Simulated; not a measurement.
Results of a calculation; reference values are marked as such.
All-electron atom: Si2+ in [He] 2s1 2p6 3s2 3d1 (not the ground configuration). Level of theory: scalar-relativistic Kohn-Sham, HCTH/407, spin-polarised, spherical densities, point nucleus; open shells are filled with parallel spins first (a radial shooting solver on a logarithmic mesh with Libxc functionals).

Radial electron density D(r) = 4 pi r^2 rho(r):

```
   r/bohr * D(r) (the largest magnitude, 15.6, reaches the edge; | marks zero)
 0.004042 |*
 0.004593 |*
 0.005179 | *
 0.005886 | *
 0.006637 |  *
 0.007543 |   *
 0.008505 |   *
 0.009666 |     *
   0.0109 |      *
  0.01229 |       *
  0.01397 |         *
  0.01575 |           *
   0.0179 |              *
  0.02018 |                 *
  0.02293 |                    *
  0.02586 |                        *
  0.02939 |                            *
  0.03314 |                                 *
  0.03736 |                                     *
  0.04246 |                                          *
  0.04788 |                                              *
  0.05441 |                                                 *
  0.06135 |                                                    *
  0.06973 |                                                      *
  0.07862 |                                                      *
  0.08936 |                                                     *
   0.1007 |                                                  *
   0.1136 |                                               *
   0.1291 |                                           *
   0.1456 |                                       *
   0.1654 |                                    *
   0.1865 |                                  *
    0.212 |                                  *
    0.239 |                                    *
   0.2717 |                                       *
   0.3063 |                                          *
   0.3454 |                                             *
   0.3925 |                                              *
   0.4426 |                                            *
    0.503 |                                        *
   0.5672 |                                  *
   0.6446 |                           *
   0.7268 |                    *
    0.826 |             *
   0.9314 |         *
     1.05 |       *
    1.193 |      *
    1.346 |     *
    1.529 |      *
    1.724 |     *
     1.96 |    *
     2.21 |   *
    2.511 |  *
    2.832 | *
    3.193 |*
    3.629 |*
    4.091 *
     4.65 *
    5.243 *
    5.959 *
    6.719 *
    7.636 *
     8.61 *
```

D(r) has 3 maxima, at r = 0.0761, 0.386, 1.48 bohr, and minima at 0.197, 1.31 bohr, inside which lie 2.21, 9.49 electrons.

The calculation behind this took 0.11 s (wall time) on one thread (processor not recorded).
